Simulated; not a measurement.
Calculated with an electronic-structure code (gas phase, PBE0-D4/def2-TZVP geometries, no zero-point term in ΔE). CCSD(T)/CBS adds triple-zeta CCSD(T) − MP2 to the extrapolated MP2 energy (def2 sets, frozen cores). Functionals use def2-TZVPP. B3LYP here is the variant with VWN-RPA as its local correlation; programs differ in this. For Br outer-core shells are correlated without core-valence functions, which leaves a few kJ/mol of doubt a bond. Scalar relativity is left out up to krypton. Each species was taken in one conformer, which may not be the lowest. Close contacts that the SMILES don't draw, and that count in the energies: H···Al 1.82 Å in `[AlH2][SiH2][O][AlH][SiH3]`.

`[AlH2][O][SiH2][AlH2]` + `O[Si](O)([SiH3])Br` → `[AlH2][SiH2][O][AlH][SiH3]` + `O[SiH](O)Br`  (redistribution)

| level | ΔE (kcal/mol) | difference from CCSD(T)/CBS |
| --- | --- | --- |
| r2SCANh-D4 | -19.0 | -3.7 |
| r2SCAN0-D4 | -18.6 | -3.3 |
| CAM-B3LYP-D4 | -10.3 | 5.0 |
| B3LYP | -8.6 | 6.7 |
| BHLYP | -7.8 | 7.5 |
| HF/def2-SVP | 1.9 | 17.2 |
| MP2/def2-SVP | -11.6 | 3.7 |
| HF/def2-TZVPP | 0.0 | 15.3 |
| SCS-MP2/def2-TZVPP | -12.0 | 3.3 |
| CCSD(T)/def2-TZVPP | -15.0 | 0.3 |
| CCSD(T)/CBS | -15.3 | 0 |

Largest T1 diagnostic among the species: 0.015.

Leaving LDA and LC-ωPBE aside and taking each functional with its dispersion term where it has one, the values, not all of them listed here, spread over 9.7 kcal/mol, from PBE-D4 to CAM-B3LYP-D4. LDA lies −7.4 kcal/mol from PBE without D4. In def2-TZVPP, CCSD(T) changes the Hartree–Fock value by −15.0 kcal/mol (the triples alone add −2.4 kcal/mol) and MP2 changes it by −15.0 kcal/mol.

CCSD(T)/CBS has its own doubt, a few kJ/mol and more with outer-core shells, so smaller differences from it don't rank the levels.

Wall times of runs on species here (7 to 13 atoms): PBE-D4/def2-TZVPP single point (4 runs), 1.6 to 4.7 s each; LC-wPBE/def2-TZVPP single point (3 runs), 1.9 to 4.7 s each; CCSD(T)/def2-SVP single point (4 runs), 3.1 to 7 s each; B3LYP-D4/def2-TZVPP single point (4 runs), 3.4 to 11 s each; PBE0-D4/def2-TZVP relaxation (4 runs), 31 to 71 s each; CCSD(T)/def2-TZVPP single point (4 runs), 67 s to 15 min each. They ran on 2 to 4 threads of Arm Neoverse V2 or Intel Xeon 6975P-C (where recorded). Some hosts were shared with other jobs. The program was a development build.
